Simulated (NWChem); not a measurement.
System: C₂H₄O₂; SMILES C1OCO1

NWChem printed, in part:

```
             Northwest Computational Chemistry Package (NWChem) 7.3.0
             --------------------------------------------------------

                             Geometry "geometry" -> ""
                             -------------------------

 Output coordinates in angstroms (scale by  1.889725989 to convert to a.u.)

  No.       Tag          Charge          X              Y              Z
 ---- ---------------- ---------- -------------- -------------- --------------
    1 C                    6.0000     0.96892200     0.00000000     0.00000000
    2 O                    8.0000     0.00000000    -1.02409300     0.00000000
    3 C                    6.0000    -0.96892200     0.00000000     0.00000000
    4 O                    8.0000     0.00000000     1.02409300     0.00000000
    5 H                    1.0000     1.60748900     0.00000000    -0.90678100
    6 H                    1.0000     1.60748900     0.00000000     0.90678100
    7 H                    1.0000    -1.60748900     0.00000000     0.90678100
    8 H                    1.0000    -1.60748900     0.00000000    -0.90678100

 Effective nuclear repulsion energy (a.u.)     131.7799310138

                                 NWChem DFT Module
                                 -----------------

 Summary of "ao basis" -> "ao basis" (spherical)
 ------------------------------------------------------------------------------
       Tag                 Description            Shells   Functions and Types
 ---------------- ------------------------------  ------  ---------------------
 C                          def2-svp                 6       14   3s2p1d
 O                          def2-svp                 6       14   3s2p1d
 H                          def2-svp                 3        5   2s1p

 in cosmo_initialize ...
 calling solv_data for solv:meg

 solvent parameters
 solvname_short: meg
 solvname_long:  1,2-ethanediol
 dielec:       40.2450
 dielecinf:     2.0501
 nonaqueous SMD model solvent descriptors
 dielec:       40.2450
 sola:          0.5800
 solb:          0.7800
 solc:          0.0000
 solg:         69.0700
 solh:          0.0000
 soln:          1.4318

          ---------------
          -cosmo- solvent
          ---------------
 Cosmo: York-Karplus, doi: 10.1021/jp992097l
 dielectric constant -eps-     =  40.24
 screen = (eps-1)/(eps    )    =   0.97515
 surface charge correction     = lagrangian

   van der Waals surface
 --------------------------

[...]

                                COSMO-SMD solvation results
                                ---------------------------

             internal energy in gas <Psi(g)|H|Psi(g)> =      -228.581490250831
         internal energy in solvent <Psi(s)|H|Psi(s)> =      -228.580098947821
                               delta internal energy  =         0.001391303011 (    0.87 kcal/mol)
   total free energy in solvent <Psi(s)|H+V/2|Psi(s)> =      -228.592008695889
 polarization energy contribution <Psi(s)|V/2|Psi(s)> =        -0.011909748068 (   -7.47 kcal/mol)
    total free energy in solvent including G(SMD-CDS) =      -228.584506204567
                       G(SMD-CDS) energy contribution =         0.007502491322 (    4.71 kcal/mol)
     1 M fixed-concentration free energy of solvation =        -0.003015953736 (   -1.89 kcal/mol)

                       DFT Final Molecular Orbital Analysis
                       ------------------------------------

 Vector   14  Occ=2.000000D+00  E=-3.590581D-01
              MO Center= -8.5D-11, -6.1D-08, -3.7D-10, r^2= 1.9D+00
   Bfn.  Coefficient  Atom+Function         Bfn.  Coefficient  Atom+Function
  ----- ------------  ---------------      ----- ------------  ---------------
    19      0.441538  2 O  py                47      0.441538  4 O  py
    22      0.319846  2 O  py                50      0.319846  4 O  py
     5     -0.202479  1 C  py                33     -0.202479  3 C  py
    17     -0.109149  2 O  s                 45      0.109149  4 O  s
    16     -0.083474  2 O  s                 44      0.083474  4 O  s

 Vector   15  Occ=2.000000D+00  E=-3.398786D-01
              MO Center= -1.6D-12,  2.8D-09,  6.3D-10, r^2= 1.6D+00
   Bfn.  Coefficient  Atom+Function         Bfn.  Coefficient  Atom+Function
  ----- ------------  ---------------      ----- ------------  ---------------
    20      0.461665  2 O  pz                48     -0.461665  4 O  pz
    23      0.361587  2 O  pz                51     -0.361587  4 O  pz
    11     -0.029019  1 C  d -1              39     -0.029019  3 C  d -1

 Vector   16  Occ=2.000000D+00  E=-2.633213D-01
              MO Center=  8.3D-10, -4.0D-09, -4.6D-10, r^2= 2.6D+00
   Bfn.  Coefficient  Atom+Function         Bfn.  Coefficient  Atom+Function
  ----- ------------  ---------------      ----- ------------  ---------------
    20      0.371122  2 O  pz                48      0.371122  4 O  pz
    23      0.280652  2 O  pz                51      0.280652  4 O  pz
    57      0.221368  5 H  s                 62     -0.221368  6 H  s
    67     -0.221368  7 H  s                 72      0.221368  8 H  s
     6     -0.175881  1 C  pz                34     -0.175881  3 C  pz

 Vector   17  Occ=0.000000D+00  E= 6.551630D-02
              MO Center= -4.8D-10, -6.3D-09, -1.2D-11, r^2= 3.0D+00
   Bfn.  Coefficient  Atom+Function         Bfn.  Coefficient  Atom+Function
  ----- ------------  ---------------      ----- ------------  ---------------
    17      0.800367  2 O  s                 45     -0.800367  4 O  s
     8      0.729866  1 C  py                36      0.729866  3 C  py
     5      0.359555  1 C  py                33      0.359555  3 C  py
    22      0.222697  2 O  py                50      0.222697  4 O  py
    16      0.173420  2 O  s                 44     -0.173420  4 O  s

[...]
```

Level: PBE0/def2-SVP, SMD on the gas-phase geometry. Structure relaxed at the PBE0/def2-SVP level. Solvent: ethylene glycol.

Question: Reconstruct the input file.

Answer: One answer among several that fit: the input that was run:
```
start job
memory heap 200 mb stack 900 mb global 1100 mb
geometry units angstroms noautosym nocenter noautoz
  C      0.968922     0.000000     0.000000
  O      0.000000    -1.024093     0.000000
  C     -0.968922     0.000000     0.000000
  O      0.000000     1.024093     0.000000
  H      1.607489     0.000000    -0.906781
  H      1.607489     0.000000     0.906781
  H     -1.607489     0.000000     0.906781
  H     -1.607489     0.000000    -0.906781
end
basis spherical
  C library def2-svp
  O library def2-svp
  H library def2-svp
end
dft
  xc pbe0
  iterations 150
end
cosmo
  do_cosmo_smd true
  solvent meg
end
task dft energy
```
